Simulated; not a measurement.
Results of a calculation; reference values are marked as such.
Rb III, 35 electrons, occupied as [Ar] 3d10 4s1.75 4p5 4f0.25 (fractional occupations, a model configuration). Code: a radial shooting solver on a logarithmic mesh with Libxc functionals. Model: scalar-relativistic Kohn-Sham, SOGGA, spin-polarised, spherical densities, finite nucleus; open shells are filled with parallel spins first (spin-orbit coupling, left out, can overturn this in heavy ions); Fermi nuclear charge, rms radius 4.2036 fm.

Unscreened Slater integrals over Kohn-Sham orbitals (eV). They are taken over the spin-up orbitals.

integral,value
"F0(4f,4f)",3.7179
"F2(4f,4f)",2.0059
"F4(4f,4f)",1.3238
"F6(4f,4f)",0.97465
"F0(4f,4p)",4.7384
"F2(4f,4p)",0.67047
"G2(4f,4p)",0.19936
"G4(4f,4p)",0.12900
"F0(4f,4s)",4.7469
"G3(4f,4s)",0.098247
"F0(4f,3d)",4.7583
"F2(4f,3d)",0.090169
"F4(4f,3d)",0.010261
"G1(4f,3d)",0.0067513
"G3(4f,3d)",0.0037783
"G5(4f,3d)",0.0025641
"F0(4p,4p)",15.201
"F2(4p,4p)",8.0270
"F0(4p,4s)",16.151
"G1(4p,4s)",10.880
"F0(4p,3d)",19.705
"F2(4p,3d)",4.2887
"G1(4p,3d)",1.4180
"G3(4p,3d)",1.3309
"F0(4s,4s)",17.336
"F0(4s,3d)",22.068
"G2(4s,3d)",1.8697
"F0(3d,3d)",47.442
"F2(3d,3d)",22.925
"F4(3d,3d)",14.467

Derived for the open shells (J is the average intra-shell exchange parameter used in DFT+U). 4p: J = F2/5 = 1.605 eV. 4f: F4/F2 = 0.660, F6/F2 = 0.486, J = (286 F2 + 195 F4 + 250 F6)/6435 = 0.1671 eV.

The run behind this took 0.34 s on one thread (processor not recorded).
